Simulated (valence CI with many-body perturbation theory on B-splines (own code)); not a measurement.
# E1 line list for Bk XVII

Computed by relativistic CI+MBPT: three valence electrons over a frozen Dirac-Fock core [Xe] 4f14 5d10, radial functions for each j: 7 s, 7 p, 7 d, 7 f, 4 g, 2 h, with the one-electron correlation potential Σ1, the two-electron term Σ2, the three-electron term Σ3, Breit, model QED; selected CI, second order for the rest, scaled by the run's own slope (own B-spline code, finite nucleus).

No measured levels were compared; by estimate terms of the open shell hold to a few per cent of their energy, and close levels can change places; configurations with another count of f electrons can be misplaced by thousands of cm⁻¹. The lowest computed level is not the ground level that NIST lists (2F°5/2, for many ions itself from theory).

Lines 151 to 200 of 547 in falling wavelength, among levels below 789050 cm⁻¹, chosen from the strongest by gf and those to the six lowest levels. Wavelengths and rates use the calculated energies, so an error of 5000 cm⁻¹ moves a line at 406.2 Å by 2 % and its rate by three times that or more. Electric multipoles are in the length gauge, E1 and E2 with the static RPA response of the core. Weak lines are less certain than strong ones. Lines between different terms over intervals too small for the method are left out, as are lines whose strength nearly cancels. Where a level lies close to another of its J and parity, the split of strength between their lines is uncertain. The highest levels of a list are the least certain.

Levels are named by their leading jj configuration (3d3/2^4 stands for four electrons in 3d with j = 3/2), which in mixed levels can hold well under half, so a name can repeat and another be missing. Letters in brackets count levels of one name in rising energy.

| λ vac (Å) | Upper | Lower | A (s⁻¹) | S (a.u.) with core polarisation | S without |
| --- | --- | --- | --- | --- | --- |
| 406.2 | (5f7/2^2 6s) J=9/2 | (5f7/2 6s^2) J=7/2 | 4.48e+07 | 1.48e-02 | 2.20e-02 |
| 406.2 | (5f5/2^2 5f7/2) J=9/2 | (5f7/2 6s 6p1/2) J=7/2 [b] | 7.10e+08 | 2.35e-01 | 3.43e-01 |
| 405.0 | (5f5/2 5f7/2^2) J=11/2 [c] | (5f5/2 5f7/2 6s) J=13/2 | 1.22e+09 | 4.80e-01 | 7.10e-01 |
| 403.5 | (6p1/2^2 6p3/2) J=3/2 | (6s 6p1/2 6p3/2) J=5/2 | 4.08e+09 | 5.29e-01 | 7.98e-01 |
| 402.3 | (5f5/2 6p1/2 6p3/2) J=5/2 [b] | (5f5/2 6s 6p3/2) J=7/2 [a] | 1.32e+09 | 2.55e-01 | 3.81e-01 |
| 402.2 | (5f5/2^2 6p3/2) J=5/2 [a] | (5f5/2 6s 6p3/2) J=3/2 [a] | 9.16e+08 | 1.76e-01 | 2.61e-01 |
| 402.1 | (5f7/2^2 6p1/2) J=11/2 | (5f7/2^2 6s) J=13/2 | 5.67e+08 | 2.18e-01 | 3.23e-01 |
| 401.8 | (6s 6p1/2 6p3/2) J=1/2 | (6s^2 6p3/2) J=3/2 | 3.87e+09 | 2.48e-01 | 3.74e-01 |
| 401.8 | (5f5/2 5f7/2 6p1/2) J=13/2 | (5f5/2 5f7/2 6s) J=11/2 [a] | 4.09e+08 | 1.83e-01 | 2.69e-01 |
| 401.0 | (5f5/2 5f7/2^2) J=13/2 [c] | (5f7/2^2 6s) J=11/2 | 8.16e+08 | 3.64e-01 | 5.33e-01 |
| 400.6 | (5f5/2^2 6p1/2) J=5/2 | (5f5/2 6s 6p1/2) J=5/2 [a] | 1.14e+08 | 2.18e-02 | 3.26e-02 |
| 400.0 | (5f5/2 5f7/2 6p3/2) J=9/2 [e] | (5f7/2 6s 6p3/2) J=9/2 [a] | 9.66e+08 | 3.05e-01 | 4.54e-01 |
| 399.5 | (5f5/2 6p1/2^2) J=5/2 | (5f5/2 6s 6p1/2) J=7/2 | 2.19e+09 | 4.14e-01 | 6.18e-01 |
| 398.6 | (5f5/2 6p1/2 6p3/2) J=9/2 | (5f5/2 6s 6p3/2) J=7/2 [a] | 5.50e+08 | 1.72e-01 | 2.56e-01 |
| 396.6 | (5f5/2 5f7/2 6p3/2) J=7/2 [c] | (5f7/2 6s 6p3/2) J=7/2 [a] | 9.43e+08 | 2.32e-01 | 3.47e-01 |
| 396.1 | (5f5/2 5f7/2^2) J=13/2 [c] | (5f5/2 5f7/2 6s) J=13/2 | 4.77e+08 | 2.05e-01 | 3.03e-01 |
| 393.1 | (5f5/2 5f7/2 6p3/2) J=11/2 [c] | (5f7/2 6s 6p3/2) J=11/2 | 1.38e+09 | 4.97e-01 | 7.43e-01 |
| 393.0 | (5f5/2 5f7/2 6p3/2) J=9/2 [d] | (5f7/2 6s 6p3/2) J=11/2 | 2.20e+09 | 6.59e-01 | 9.82e-01 |
| 392.9 | (5f5/2 5f7/2 6p1/2) J=7/2 [a] | (5f5/2 6s 6p1/2) J=7/2 | 3.54e+07 | 8.47e-03 | 1.26e-02 |
| 392.0 | (5f5/2^2 6p1/2) J=3/2 | (5f5/2 6s 6p1/2) J=5/2 [a] | 4.54e+07 | 5.40e-03 | 8.03e-03 |
| 391.8 | (5f5/2 5f7/2 6s) J=5/2 [a] | (5f5/2 6s^2) J=5/2 | 1.45e+08 | 2.58e-02 | 3.88e-02 |
| 391.0 | (5f5/2 5f7/2^2) J=11/2 [a] | (5f7/2^2 6s) J=13/2 | 6.35e+08 | 2.25e-01 | 3.32e-01 |
| 390.5 | (5f5/2 5f7/2 6p3/2) J=7/2 [d] | (5f7/2 6s 6p3/2) J=9/2 [a] | 9.81e+08 | 2.31e-01 | 3.46e-01 |
| 389.6 | (5f5/2 6s 6p3/2) J=3/2 [b] | (6s^2 6p3/2) J=3/2 | 1.67e+09 | 1.95e-01 | 2.85e-01 |
| 387.8 | (5f5/2 5f7/2 6p1/2) J=5/2 [a] | (5f5/2 6s 6p1/2) J=7/2 | 9.53e+07 | 1.65e-02 | 2.48e-02 |
| 387.3 | (5f7/2 6p1/2 6p3/2) J=7/2 [b] | (5f5/2 6s 6p3/2) J=9/2 | 1.73e+09 | 3.97e-01 | 5.92e-01 |
| 386.6 | (5f5/2 5f7/2 6p1/2) J=9/2 [b] | (5f5/2 6s 6p1/2) J=7/2 | 2.49e+07 | 7.10e-03 | 1.03e-02 |
| 386.5 | (5f5/2 5f7/2 6s) J=7/2 [b] | (5f5/2 6s^2) J=5/2 | 2.00e+08 | 4.56e-02 | 6.74e-02 |
| 382.9 | (5f7/2^2 6p3/2) J=11/2 [a] | (5f7/2 6s 6p3/2) J=11/2 | 1.04e+09 | 3.47e-01 | 5.12e-01 |
| 381.9 | (5f7/2 6s 6p3/2) J=3/2 | (6s^2 6p3/2) J=3/2 | 5.92e+08 | 6.51e-02 | 9.59e-02 |
| 378.5 | (5f5/2 6p1/2^2) J=5/2 | (5f5/2 6s 6p1/2) J=5/2 [a] | 4.50e+08 | 7.22e-02 | 1.07e-01 |
| 372.1 | (5f5/2^2 6s) J=1/2 | (6s^2 6p1/2) J=1/2 | 5.29e+08 | 2.69e-02 | 4.02e-02 |
| 370.6 | (5f5/2^3) J=5/2 | (5f5/2 6s 6p1/2) J=7/2 | 6.46e+08 | 9.73e-02 | 1.45e-01 |
| 368.0 | (5f5/2 5f7/2 6p1/2) J=5/2 [a] | (5f5/2 6s 6p1/2) J=5/2 [a] | 7.49e+07 | 1.11e-02 | 1.63e-02 |
| 365.8 | (5f5/2 5f7/2 6p1/2) J=5/2 [b] | (5f5/2 6s 6p1/2) J=7/2 | 1.18e+08 | 1.71e-02 | 2.55e-02 |
| 365.5 | (5f5/2 5f7/2 6p1/2) J=7/2 [b] | (5f5/2 6s 6p1/2) J=5/2 [a] | 8.37e+07 | 1.61e-02 | 2.37e-02 |
| 364.9 | (5f5/2^2 5f7/2) J=5/2 [a] | (5f5/2 6s 6p1/2) J=7/2 | 2.40e+08 | 3.45e-02 | 5.12e-02 |
| 363.9 | (5f7/2 6s 6p3/2) J=5/2 [b] | (6s^2 6p3/2) J=3/2 | 1.61e+08 | 2.30e-02 | 2.83e-02 |
| 363.8 | (5f7/2^2 6p1/2) J=7/2 [a] | (5f5/2 6s 6p1/2) J=7/2 | 4.41e+07 | 8.39e-03 | 1.23e-02 |
| 360.7 | (5f5/2 5f7/2 6s) J=3/2 [b] | (6s^2 6p1/2) J=1/2 | 5.44e+07 | 5.04e-03 | 7.29e-03 |
| 359.6 | (5f7/2^2 6p3/2) J=11/2 [c] | (5f7/2 6s 6p3/2) J=11/2 | 7.69e+08 | 2.12e-01 | 3.14e-01 |
| 352.4 | (5f5/2^3) J=5/2 | (5f5/2 6s 6p1/2) J=5/2 [a] | 6.34e+07 | 8.22e-03 | 1.23e-02 |
| 350.4 | (5f5/2^2 5f7/2) J=7/2 [a] | (5f5/2 6s 6p1/2) J=5/2 [a] | 3.74e+07 | 6.35e-03 | 9.39e-03 |
| 349.6 | (5f5/2 5f7/2^2) J=5/2 [a] | (5f5/2 6s 6p1/2) J=7/2 | 5.84e+07 | 7.38e-03 | 1.10e-02 |
| 348.1 | (5f5/2 5f7/2 6p1/2) J=5/2 [b] | (5f5/2 6s 6p1/2) J=5/2 [a] | 5.92e+07 | 7.39e-03 | 1.08e-02 |
| 326.8 | (5f5/2 5f7/2^2) J=5/2 [b] | (5f5/2 6s 6p1/2) J=7/2 | 1.58e+08 | 1.64e-02 | 2.42e-02 |
| 312.7 | (5f5/2 6s 6d3/2) J=7/2 [a] | (5f5/2 6s 6p3/2) J=7/2 [b] | 2.24e+09 | 2.71e-01 | 3.60e-01 |
| 305.2 | (5f7/2^3) J=5/2 | (5f5/2 6s 6p1/2) J=7/2 | 6.11e+07 | 5.14e-03 | 7.55e-03 |
| 304.0 | (5f7/2^2 6s) J=1/2 | (6s^2 6p1/2) J=1/2 | 2.08e+08 | 5.76e-03 | 8.43e-03 |
| 286.0 | (5f5/2 6s 6d3/2) J=5/2 [a] | (6s 6p1/2 6p3/2) J=5/2 | 1.76e+09 | 1.22e-01 | 1.62e-01 |

Run time: the run behind this took 2.3 min of wall time on one thread of Intel Xeon at 2.3 GHz. The host was shared, so the time is rough.
